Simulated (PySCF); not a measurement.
HBF, charge +1, singlet, at a GFN2-xTB geometry (a state made from the parent by changing its charge).

Here is a job for PySCF.
```python
from pyscf import gto, scf, mcscf
import numpy

mol = gto.M(
    atom='''
B    -0.000000   -0.000000   -0.640345
F     0.000000    0.000000    0.557288
H    -0.000000   -0.000000   -1.813872
''',
    basis='6-31g',
    charge=1,
    spin=0,
    verbose=4,
)

mf = scf.RHF(mol)
mf.kernel()
mc = mcscf.CASSCF(mf, 4, 6)
mc.fix_spin_(ss=0.0)
mc.kernel()
occ = numpy.linalg.eigvalsh(mc.fcisolver.make_rdm1(mc.ci, mc.ncas, mc.nelecas))[::-1]
ss = mc.fcisolver.spin_square(mc.ci, mc.ncas, mc.nelecas)[0]
print('natural occupations', occ.round(4), ' <S^2>', round(ss, 4))
```

Q: What is the computed natural occupations of the active orbitals (CASSCF(6,4)/6-31G (PySCF))?

A: 2.00, 2.00, 1.99, 0.01

Q: Estimate the nuclear repulsion energy that CASSCF(6,4)/6-31G returns for this input.

A: 24.1466 Eh

Q: Predict the SCF-reference Mulliken (on the basis functions themselves) charges in atom order from CASSCF(6,4)/6-31G.

A: B1 0.94, F2 -0.19, H3 0.25

Q: Predict the number of basis functions from CASSCF(6,4)/6-31G.

A: 20

Q: Estimate the SCF-reference HOMO-LUMO gap that CASSCF(6,4)/6-31G returns for this input.

A: 21.49 eV
